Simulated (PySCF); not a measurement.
Ranking problems on computed properties.

All species are isolated and taken at one optimised geometry, non-relativistic unless stated; the electronic structure was computed with PySCF and density fitting.

Dipoles, sizes and rotational constants follow the conformer. The torsions of the flexible species, by atom-mapped SMILES:
- `[CH2:1]=[CH:2][CH2:3][C:4]1=[CH:5][C:6](=[O:7])[SiH2:8][CH2:9]1`: C1–C2–C3–C4 -117°, C2–C3–C4–C5 -110°
- `[CH2:1]=[CH:2][c:3]1[cH:4][n:5][n:6][c:7]([CH3:8])[c:9]1[F:10]`: C1–C2–C3–C4 -18°
- `[CH2:1]=[C:2]([CH2:3][SiH3:4])[SiH2:5][O:6][C:7]([CH3:8])=[S:9]`: C1–C2–C3–Si4 -9°, C1–C2–Si5–O6 0°, C2–Si5–O6–C7 180°, Si5–O6–C7–C8 180°
- `[CH2:1]=[C:2]([CH3:3])[C:4](=[CH2:5])[S:6]([CH3:7])(=[O:8])=[O:9]`: C1–C2–C4–C5 -161°, C2–C4–S6–C7 62°
- `[CH3:1][O:2][SiH2:3][O:4]/[CH:5]=[CH:6]/[SiH3:7]`: C1–O2–Si3–O4 57°, O2–Si3–O4–C5 177°, Si3–O4–C5–C6 -178°

The conformers of `C[C@@H](Cl)[SiH2][C@H]1C=C[SiH2]C1`, `CN=P1(C)CCSCC1` and `O=S1(=O)[C@H]2CC[C@@H]1CC2` aren't listed.

Problem. Rank by HOMO energy, highest first (PBE0/pcSseg-1 at GFN2-xTB geometries).
A. `C(C([SiH2]OC(C)=S)=C)[SiH3]`
B. `C[C@@H](Cl)[SiH2][C@H]1C=C[SiH2]C1`
C. `C=CCC1=CC(=O)[SiH2]C1`
D. `C=Cc1cnnc(C)c1F`

Solution. C (-6.48 eV), A (-6.67 eV), D (-6.80 eV), B (-7.14 eV).

Problem. Rank by smallest rotational constant, lowest first (GFN2-xTB).
A. `C=CC1=C(F)C(C)=NN=C1`
B. `C=C(C[SiH3])[SiH2]OC(C)=S`
C. `CO[SiH2]O/C=C/[SiH3]`
D. `C=C(S(=O)(=O)C)C(=C)C`
E. `C=CCC1=CC(=O)[SiH2]C1`

Solution. B (0.326 GHz), C (0.517 GHz), E (0.658 GHz), A (0.777 GHz), D (0.946 GHz).

Problem. Rank by HOMO–LUMO gap, lowest first (PBE0/pcSseg-1 at GFN2-xTB geometries).
A. `CO[SiH2]O/C=C/[SiH3]`
B. `C=C(C[SiH3])[SiH2]OC(C)=S`
C. `C=C(C)C(=C)S(C)(=O)=O`
D. `C=CC1=C(F)C(C)=NN=C1`
E. `CN=P1(C)CCSCC1`
F. `O=S1(=O)[C@H]2CC[C@@H]1CC2`

Solution. D (4.82 eV), B (5.23 eV), C (5.89 eV), E (6.84 eV), A (7.16 eV), F (8.61 eV).

Problem. By how much do the two ends of that ranking differ?

Solution. By 3.79 eV, between `O=S1(=O)[C@H]2CC[C@@H]1CC2` and `C=Cc1cnnc(C)c1F`.

Problem. Rank by dipole moment, highest first (PBE0/pcSseg-1 at GFN2-xTB geometries).
A. `C=Cc1cnnc(C)c1F`
B. `CO[SiH2]O/C=C/[SiH3]`
C. `C=C(C[SiH3])[SiH2]OC(C)=S`
D. `C=CCC1=CC(=O)[SiH2]C1`
E. `C=C(C)C(=C)S(C)(=O)=O`

Solution. E (4.93 D), D (4.16 D), A (3.33 D), C (2.12 D), B (1.32 D).

Problem. Give the two extremes of that set in atomic units.

Solution. `CO[SiH2]O/C=C/[SiH3]`: 0.52 au; `C=C(C)C(=C)S(C)(=O)=O`: 1.94 au.

Timing: 8 timed runs behind this (PBE0/pcSseg-1 NMR shielding; inputs of 17 to 23 atoms) took 30 s to 2.6 min of wall time each (median 43 s), on one thread of various Arm Neoverse and Intel Xeon processors (where recorded). Some hosts were shared, so the times are rough.
